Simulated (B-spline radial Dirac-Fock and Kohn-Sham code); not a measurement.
Ac⁷¹⁺: eigenvalues, ΔSCF and the reference

System: the Ac⁷¹⁺ ion in the configuration [Ne] 3s2 3p6.

The density-functional columns are spherical, spin-unpolarised Dirac-Kohn-Sham results without Breit or QED terms: −ε is minus the orbital energy of the initial state and ΔSCF the difference of two total energies. The reference in the last column comes from Dirac-Fock ΔSCF + Breit + QED. All numbers are from a B-spline atomic structure program, in eV; a selection of levels is shown. The Kohn-Sham columns are given as differences from the reference. For the 1s level of heavy atoms much of the gap between ΔSCF and the reference is the Breit and QED part, -658.7 eV here; for other levels the error of the functional can be larger.

```tsv
level	LDA −ε − DF	LDA ΔSCF − DF	Dirac-Fock
K	-137.4	+654.1	112836.3
L1	-206.4	-13.4	25738.0
L2	-138.3	+100.9	25025.0
L3	-166.3	+32.7	21756.7
M1	-98.4	-18.7	10126.1
M2	-53.5	+32.2	9835.9
M3	-63.3	+14.1	8972.7
```

For the outermost level NIST gives 8970 ± 60 eV (theoretical); the differences from it are LDA −ε -60.57, LDA ΔSCF +16.76, Dirac-Fock +2.69 eV.

Values without a named source are computed, but for edge energies of neutral atoms, which are taken from tables.
